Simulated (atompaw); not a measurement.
**mercury PAW (atompaw): all-electron and pseudo phase curves**

atompaw 4.2.0.5 input, output lines left out:

```
Hg 80
LDA-PW scalarrelativistic loggrid 2001 logderivrange -9 5 351
6 6 5 4 0 0
6 1 0
0 0 0
c
c
c
c
c
v
c
c
c
c
v
c
c
v
v
3
2.95 2.40 2.05 1.90
y
1.2
n
y
2.15
n
y
1.7
n
y
-3.9
n
bloechl sinc
bessel
```

The phase is arctan(r·u′/u) with u = r·R(r), unwrapped; energies in Ry, scanned from -9 to 5 Ry. A pole is an energy at which the radial function vanishes at the test radius. The pseudo phase is shifted by a multiple of π to meet the all-electron one at the reference energy, and phase errors are pseudo minus all-electron; the curves can meet again beyond the range given. Levels narrower than the energy grid can be missing from the lists of poles.

```tsv
channel	radius (bohr)	reference energy (Ry)	poles, all-electron	poles, pseudo	unbroken range about the reference energy with phases within 0.05 rad	phase error 1 Ry above the reference energy (rad)
s	2.96	-0.52	-8.70, 0.45	0.45, 4.50	-8.7 to 2.8	-0.000
p	2.96	-0.09	-4.90, 1.79	1.79	-4.9 to 4.2	-0.000
d	2.96	-0.74	-0.61, 4.08	-0.61, 4.16	the whole range	+0.001
f	2.96	-7.08	-7.06, 2.92	-7.06	below 0.5	+0.000
```

Phases in the p channel:

| E (Ry) | all-electron | pseudo |
| --- | --- | --- |
| -9.00 | 1.455 | -1.686 |
| -8.76 | 1.453 | -1.688 |
| -8.52 | 1.452 | -1.690 |
| -8.28 | 1.450 | -1.692 |
| -8.04 | 1.448 | -1.693 |
| -7.80 | 1.446 | -1.695 |
| -7.56 | 1.444 | -1.698 |
| -7.32 | 1.442 | -1.700 |
| -7.08 | 1.439 | -1.702 |
| -6.84 | 1.437 | -1.704 |
| -6.60 | 1.434 | -1.707 |
| -6.36 | 1.431 | -1.710 |
| -6.12 | 1.428 | -1.713 |
| -5.88 | 1.425 | -1.716 |
| -5.64 | 1.421 | -1.719 |
| -5.40 | 1.416 | -1.723 |
| -5.16 | 1.409 | -1.726 |
| -4.92 | 1.238 | -1.731 |
| -4.68 | -1.728 | -1.735 |
| -4.44 | -1.737 | -1.740 |
| -4.20 | -1.743 | -1.745 |
| -3.96 | -1.749 | -1.751 |
| -3.72 | -1.756 | -1.758 |
| -3.48 | -1.764 | -1.765 |
| -3.24 | -1.772 | -1.773 |
| -3.00 | -1.781 | -1.782 |
| -2.76 | -1.792 | -1.793 |
| -2.52 | -1.805 | -1.805 |
| -2.28 | -1.819 | -1.820 |
| -2.04 | -1.837 | -1.837 |
| -1.80 | -1.859 | -1.859 |
| -1.56 | -1.886 | -1.887 |
| -1.32 | -1.922 | -1.922 |
| -1.08 | -1.971 | -1.972 |
| -0.84 | -2.044 | -2.044 |
| -0.60 | -2.160 | -2.161 |
| -0.36 | -2.371 | -2.371 |
| -0.12 | -2.798 | -2.798 |
| 0.12 | -3.506 | -3.506 |
| 0.36 | -4.059 | -4.060 |
| 0.60 | -4.336 | -4.337 |
| 0.84 | -4.483 | -4.483 |
| 1.08 | -4.572 | -4.572 |
| 1.32 | -4.633 | -4.633 |
| 1.56 | -4.678 | -4.678 |
| 1.80 | -4.714 | -4.714 |
| 2.04 | -4.745 | -4.745 |
| 2.28 | -4.774 | -4.774 |
| 2.52 | -4.801 | -4.801 |
| 2.76 | -4.829 | -4.829 |
| 3.00 | -4.859 | -4.860 |
| 3.24 | -4.893 | -4.895 |
| 3.48 | -4.934 | -4.938 |
| 3.72 | -4.988 | -4.997 |
| 3.96 | -5.063 | -5.084 |
| 4.20 | -5.178 | -5.231 |
| 4.44 | -5.381 | -5.533 |
| 4.68 | -5.781 | -6.203 |
| 4.92 | -6.457 | -6.985 |

The atompaw run behind this took 22 s (wall time) on one thread (processor not recorded).
